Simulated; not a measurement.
Reaction (ligand exchange at the Si–C bond): `CC([SiH3])=C=N` + `CS[Si]O` → `CS[Si]O[SiH3]` + `CC=C=N`

Isolated molecules relaxed with PBE0-D4/def2-TZVP; ΔE leaves out vibrations. CBS: MP2 limit from def2 TZ/QZ plus the TZ coupled-cluster correction, frozen cores. This one scheme is used for every species. DFT in def2-TZVPP. B3LYP here is the variant with VWN-RPA as its local correlation; programs differ in this. Each species was taken in one conformer, which may not be the lowest.

`CC([SiH3])=C=N`:

```xyz
12

C     1.603    0.019    0.145
C     0.098    0.135    0.090
Si   -0.960   -1.332   -0.321
C    -0.523    1.261    0.326
N    -1.127    2.265    0.661
H     2.007   -0.292   -0.822
H     2.069    0.967    0.418
H     1.906   -0.730    0.882
H    -0.599   -1.868   -1.663
H    -2.390   -0.935   -0.312
H    -0.734   -2.422    0.669
H    -1.351    2.932   -0.073
```

`CS[Si]O`:

Cartesian coordinates in Å:
```
C 1.386 0.661 -0.206
S 0.048 0.001 0.823
Si -1.320 -0.606 -0.715
O -2.560 -1.216 0.185
H 2.300 0.103 -0.005
H 1.540 1.711 0.038
H 1.136 0.571 -1.265
H -2.529 -1.226 1.146
```

`CS[Si]O[SiH3]`:

Z-matrix (Å, degrees):
```
C
S 1 1.812
H 1 1.089 2 108.7
H 1 1.088 2 110.3 3 -120.5
H 1 1.089 2 108.6 3 119.0
Si 2 2.139 1 108.5 3 119.6
O 6 1.654 2 101.9 1 -0.0
Si 7 1.647 6 140.1 2 -179.8
H 8 1.483 7 108.6 6 119.5
H 8 1.483 7 108.6 6 -121.2
H 8 1.486 7 110.4 6 -0.9
```

`CC=C=N`:

Cartesian coordinates in Å:
```
C 0.559 -1.081 0.458
C -0.298 -0.272 -0.469
C -0.587 0.988 -0.281
N -0.953 2.128 -0.038
H 1.449 -1.458 -0.052
H 0.886 -0.488 1.312
H 0.009 -1.946 0.841
H -0.705 -0.738 -1.360
H -0.360 2.867 -0.412
```

```csv
level,ΔE (kJ/mol)
PBE0-D4,-64.0
B3LYP-D4,-77.1
B2PLYP,-76.2
r2SCAN,-68.8
PBE0,-64.0
CCSD/def2-TZVPP,-77.8
HF/CBS(def2),-94.8
CCSD/CBS(def2),-76.5
```

Problem. What does CCSD(T)/CBS give? (Estimate.)

Solution. The program gave: -72.9 kJ/mol. The listed levels differ from it by 8.9, -4.2, -3.3, 4.1, 8.9, -4.9, -21.9, -3.6 kJ/mol.

Largest T1 diagnostic among the species: 0.014.

In def2-TZVPP, CCSD(T) changes the Hartree–Fock value by +19.0 kJ/mol (the triples alone add +3.6 kJ/mol) and MP2 changes it by +23.8 kJ/mol. From PBE to PBE0 (25 % exact exchange), in def2-TZVPP and without D4, ΔE moves by −4.2 kJ/mol.

CCSD(T)/CBS has its own doubt, a few kJ/mol and more with outer-core shells, so smaller differences from it don't rank the levels.

Wall times of runs on species here (8 to 12 atoms): PBE0-D4/def2-TZVPP single point (4 runs), 1.2 to 2.9 s each on 2 to 4 threads; B3LYP-D4/def2-TZVPP single point (4 runs), 1.9 to 4.4 s each on 2 to 4 threads; PBE0-D4/def2-TZVP relaxation (4 runs), 13 to 48 s each on 2 to 4 threads; CCSD(T)/def2-TZVPP single point (4 runs), 15 s to 1.7 min each on 2 to 4 threads, plus one NVIDIA H100 GPU for one of the runs; PBE0-D4/def2-TZVP vibrational analysis (3 runs), 71 s to 2.1 min each on 2 to 4 threads. They ran on various AMD EPYC, Arm Neoverse and Intel Xeon processors (where recorded). Some hosts and some GPUs were shared, and the program was a development build.
